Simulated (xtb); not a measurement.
xtb input (GFN2-xTB):

```bash
xtb mol.xyz --gfn 2 --sp --chrg -1 --uhf 1
```
mol.xyz:
```
4

N     -1.08372836     0.34847019     0.21841752
C      0.04922519    -0.30284415     0.14440779
O      1.12873348    -0.05183555    -0.39476997
H     -1.73912049    -0.20754205     0.76279038
```

Output:

```
-----------------------------------------------------------
     |                   =====================                   |
     |                           x T B                           |
     |                   =====================                   |
     |                         S. Grimme                         |
     |          Mulliken Center for Theoretical Chemistry        |
     |                    University of Bonn                     |
      -----------------------------------------------------------

   xtb is free software: you can redistribute it and/or modify it under
   the terms of the GNU Lesser General Public License as published by
   the Free Software Foundation, either version 3 of the License, or
   (at your option) any later version.

   xtb is distributed in the hope that it will be useful,
   but WITHOUT ANY WARRANTY; without even the implied warranty of
   MERCHANTABILITY or FITNESS FOR A PARTICULAR PURPOSE.  See the
   GNU Lesser General Public License for more details.

   Cite this work as:
   * C. Bannwarth, E. Caldeweyher, S. Ehlert, A. Hansen, P. Pracht,
     J. Seibert, S. Spicher, S. Grimme, WIREs Comput. Mol. Sci., 2020, 11,
     e01493. DOI: 10.1002/wcms.1493

   for GFN2-xTB:
   * C. Bannwarth, S. Ehlert and S. Grimme., J. Chem. Theory Comput., 2019,
     15, 1652-1671. DOI: 10.1021/acs.jctc.8b01176
   for GFN1-xTB:
   * S. Grimme, C. Bannwarth, P. Shushkov, J. Chem. Theory Comput., 2017,
     13, 1989-2009. DOI: 10.1021/acs.jctc.7b00118
   for GFN0-xTB:
   * P. Pracht, E. Caldeweyher, S. Ehlert, S. Grimme, ChemRxiv, 2019, preprint.
     DOI: 10.26434/chemrxiv.8326202.v1
   for GFN-FF:
   * S. Spicher and S. Grimme, Angew. Chem. Int. Ed., 2020, 59, 15665-15673.
     DOI: 10.1002/anie.202004239

   for ALPB and GBSA implicit solvation:
   * S. Ehlert, M. Stahn, S. Spicher, S. Grimme, J. Chem. Theory Comput.,
     2021, 17, 4250-4261. DOI: 10.1021/acs.jctc.1c00471

   for ddCOSMO and CPCM-X implicit solvation:
   * M. Stahn, S. Ehlert, S. Grimme, J. Phys. Chem. A,
     2023, XX, XXXX-XXXX. DOI: 10.1021/acs.jpca.3c04382

   for DFT-D4:
   * E. Caldeweyher, C. Bannwarth and S. Grimme, J. Chem. Phys., 2017,
     147, 034112. DOI: 10.1063/1.4993215
   * E. Caldeweyher, S. Ehlert, A. Hansen, H. Neugebauer, S. Spicher,
     C. Bannwarth and S. Grimme, J. Chem. Phys., 2019, 150, 154122.
     DOI: 10.1063/1.5090222
   * E. Caldeweyher, J.-M. Mewes, S. Ehlert and S. Grimme, Phys. Chem. Chem. Phys.
     2020, 22, 8499-8512. DOI: 10.1039/D0CP00502A

   for sTDA-xTB:
   * S. Grimme and C. Bannwarth, J. Chem. Phys., 2016, 145, 054103.
     DOI: 10.1063/1.4959605

   in the mass-spec context:
   * V. Asgeirsson, C. Bauer and S. Grimme, Chem. Sci., 2017, 8, 4879.
     DOI: 10.1039/c7sc00601b
   * J. Koopman and S. Grimme, ACS Omega 2019, 4, 12, 15120-15133.
     DOI: 10.1021/acsomega.9b02011

   for metadynamics refer to:
   * S. Grimme, J. Chem. Theory Comput., 2019, 155, 2847-2862
     DOI: 10.1021/acs.jctc.9b00143

   for SPH calculations refer to:
   * S. Spicher and S. Grimme, J. Chem. Theory Comput., 2021, 17, 1701-1714
     DOI: 10.1021/acs.jctc.0c01306

   for ONIOM refer to:
   * C. Plett, A. Katbashev, S. Ehlert, S. Grimme, M. Bursch,
     Phys. Chem. Chem. Phys., 2023, 25, 17860-17868. DOI: 10.1039/D3CP02178E

   for DIPRO refer to:
   * J. Kohn, N. Gildemeister, S. Grimme, D. Fazzi, A. Hansen,
     J. Chem. Phys., 2023, just accepted.

   for PTB refer to:
   * S. Grimme, M. Mueller, A. Hansen, J. Chem. Phys., 2023, 158, 124111.
     DOI: 10.1063/5.0137838

   with help from (in alphabetical order)
   P. Atkinson, C. Bannwarth, F. Bohle, G. Brandenburg, E. Caldeweyher
   M. Checinski, S. Dohm, S. Ehlert, S. Ehrlich, I. Gerasimov, C. Hölzer
   A. Katbashev, J. Kohn, J. Koopman, C. Lavigne, S. Lehtola, F. März, M. Müller,
   F. Musil, H. Neugebauer, J. Pisarek, C. Plett, P. Pracht, F. Pultar,
   J. Seibert, P. Shushkov, S. Spicher, M. Stahn, M. Steiner, T. Strunk,
   J. Stückrath, T. Rose, and J. Unsleber

   ID    Z sym.   atoms
    1    7 N      1
    2    6 C      2
    3    8 O      3
    4    1 H      4

           -------------------------------------------------
          |                Calculation Setup                |
           -------------------------------------------------

           -------------------------------------------------
          |                 G F N 2 - x T B                 |
           -------------------------------------------------

        Reference                      10.1021/acs.jctc.8b01176
      * Hamiltonian:
        H0-scaling (s, p, d)           1.850000    2.230000    2.230000
        zeta-weighting                 0.500000
      * Dispersion:
        s8                             2.700000
        a1                             0.520000
        a2                             5.000000
        s9                             5.000000
      * Repulsion:
        kExp                           1.500000    1.000000
        rExp                           1.000000
      * Coulomb:
        alpha                          2.000000
        third order                    shell-resolved
        anisotropic                    true
        a3                             3.000000
        a5                             4.000000
        cn-shift                       1.200000
        cn-exp                         4.000000
        max-rad                        5.000000

          ...................................................
          :                      SETUP                      :
          :.................................................:
          :  # basis functions                  13          :
          :  # atomic orbitals                  13          :
          :  # shells                            7          :
          :  # electrons                        17          :
          :  max. iterations                   250          :
          :  Hamiltonian                  GFN2-xTB          :
          :  restarted?                      false          :
          :  GBSA solvation                  false          :
          :  PC potential                    false          :
          :  electronic temp.          300.0000000     K    :
          :  accuracy                    1.0000000          :
          :  -> integral cutoff          0.2500000E+02      :
          :  -> integral neglect         0.1000000E-07      :
          :  -> SCF convergence          0.1000000E-05 Eh   :
          :  -> wf. convergence          0.1000000E-03 e    :
          :  Broyden damping             0.4000000          :
          :  net charge                         -1          :
          :  unpaired electrons                  1          :
          ...................................................

 iter      E             dE          RMSdq      gap      omega  full diag
   1     -9.8054661 -0.980547E+01  0.543E+00    2.21       0.0  T
   2     -9.8182055 -0.127394E-01  0.259E+00    2.09       1.0  T
   3     -9.8183291 -0.123651E-03  0.120E+00    2.08       1.0  T
   4     -9.8188808 -0.551724E-03  0.166E-01    2.05       1.0  T
   5     -9.8189195 -0.386198E-04  0.699E-02    2.05       1.0  T
   6     -9.8189198 -0.302364E-06  0.327E-02    2.05       1.5  T
   7     -9.8189205 -0.785082E-06  0.228E-02    2.05       2.2  T
   8     -9.8189223 -0.172677E-05  0.564E-03    2.05       8.9  T
   9     -9.8189224 -0.917901E-07  0.195E-03    2.05      25.7  T
  10     -9.8189224 -0.144514E-07  0.569E-05    2.05     879.2  T
  11     -9.8189224 -0.665423E-11  0.184E-05    2.05    2716.5  T

   *** convergence criteria satisfied after 11 iterations ***

         #    Occupation            Energy/Eh            Energy/eV
      -------------------------------------------------------------
         1        2.0000           -0.4157370             -11.3128
       ...           ...                  ...                  ...
         3        2.0000           -0.2964205              -8.0660
         4        2.0000           -0.2526835              -6.8759
         5        2.0000           -0.2317935              -6.3074
         6        2.0000           -0.2002007              -5.4477
         7        2.0000           -0.1575014              -4.2858
         8        2.0000           -0.1231715              -3.3517
         9        1.0000            0.0164220               0.4469 (HOMO)
        10                          0.0918893               2.5004 (LUMO)
        11                          0.3676417              10.0040
        12                          0.6088866              16.5686
        13                          0.8917772              24.2665
      -------------------------------------------------------------
                  HL-Gap            0.0754674 Eh            2.0536 eV
             Fermi-level            0.0003904 Eh            0.0106 eV

 SCC (total)                   0 d,  0 h,  0 min,  0.004 sec
 SCC setup                      ...        0 min,  0.000 sec (  5.247%)
 Dispersion                     ...        0 min,  0.000 sec (  1.439%)
 classical contributions        ...        0 min,  0.000 sec (  0.956%)
 integral evaluation            ...        0 min,  0.000 sec (  8.415%)
 iterations                     ...        0 min,  0.002 sec ( 59.622%)
 molecular gradient             ...        0 min,  0.001 sec ( 17.317%)
 printout                       ...        0 min,  0.000 sec (  6.506%)

         :::::::::::::::::::::::::::::::::::::::::::::::::::::
         ::                     SUMMARY                     ::
         :::::::::::::::::::::::::::::::::::::::::::::::::::::
         :: total energy              -9.738886002190 Eh    ::
         :: gradient norm              0.043417595176 Eh/a0 ::
         :: HOMO-LUMO gap              2.053571237767 eV    ::
         ::.................................................::
         :: SCC energy                -9.818922384005 Eh    ::
         :: -> isotropic ES            0.196723344187 Eh    ::
         :: -> anisotropic ES          0.000273602866 Eh    ::
         :: -> anisotropic XC          0.001933456624 Eh    ::
         :: -> dispersion             -0.001382756180 Eh    ::
         :: repulsion energy           0.080036381815 Eh    ::
         :: add. restraining           0.000000000000 Eh    ::
         :: total charge              -1.000000000000 e     ::
         :::::::::::::::::::::::::::::::::::::::::::::::::::::

           -------------------------------------------------
          |                Property Printout                |
           -------------------------------------------------

    * Orbital Energies and Occupations

         #    Occupation            Energy/Eh            Energy/eV
      -------------------------------------------------------------
         1        2.0000           -0.4157370             -11.3128
         2        2.0000           -0.3531753              -9.6104
         3        2.0000           -0.2964205              -8.0660
         4        2.0000           -0.2526835              -6.8759
         5        2.0000           -0.2317935              -6.3074
         6        2.0000           -0.2002007              -5.4477
         7        2.0000           -0.1575014              -4.2858
         8        2.0000           -0.1231715              -3.3517
         9        1.0000            0.0164220               0.4469 (HOMO)
        10                          0.0918893               2.5004 (LUMO)
        11                          0.3676417              10.0040
        12                          0.6088866              16.5686
        13                          0.8917772              24.2665
      -------------------------------------------------------------
                  HL-Gap            0.0754674 Eh            2.0536 eV
             Fermi-level            0.0003904 Eh            0.0106 eV
Note: The following floating-point exceptions are signalling: IEEE_DENORMAL
normal termination of xtb

     #   Z          covCN         q      C6AA      α(0)
     1   7 N        1.771    -0.519    34.945     8.753
     2   6 C        1.766     0.076    29.338     8.758
     3   8 O        0.856    -0.585    25.762     6.805
     4   1 H        0.860     0.029     2.625     2.538

 Mol. C6AA /au·bohr⁶  :        322.952314
 Mol. C8AA /au·bohr⁸  :       7239.040647
 Mol. α(0) /au        :         26.854056

Wiberg/Mayer (AO) data.
largest (>0.10) Wiberg bond orders for each atom

 ---------------------------------------------------------------------------
     #   Z sym  total        # sym  WBO       # sym  WBO       # sym  WBO
 ---------------------------------------------------------------------------
     1   7 N    2.859 --     2 C    1.656     4 H    0.969     3 O    0.234
     2   6 C    3.345 --     3 O    1.676     1 N    1.656
     3   8 O    1.927 --     2 C    1.676     1 N    0.234
     4   1 H    0.999 --     1 N    0.969
 ---------------------------------------------------------------------------

Topologies differ in total number of bonds
Writing topology from bond orders to xtbtopo.mol

molecular dipole:
                 x           y           z       tot (Debye)
 q only:       -0.272      -0.339       0.284
   full:       -0.352      -0.487       0.394       1.825
molecular quadrupole (traceless):
                xx          xy          yy          xz          yz          zz
 q only:       -4.256       1.282       2.239       1.855      -0.318       2.017
  q+dip:       -4.405       2.129       2.014       1.535      -0.401       2.392
   full:       -4.593       2.418       1.861       1.643      -0.150       2.732

           -------------------------------------------------
          | TOTAL ENERGY               -9.738886002190 Eh   |
          | GRADIENT NORM               0.043417595176 Eh/α |
          | HOMO-LUMO GAP               2.053571237767 eV   |
           -------------------------------------------------

------------------------------------------------------------------------
------------------------------------------------------------------------
 total:
 SCF:
```
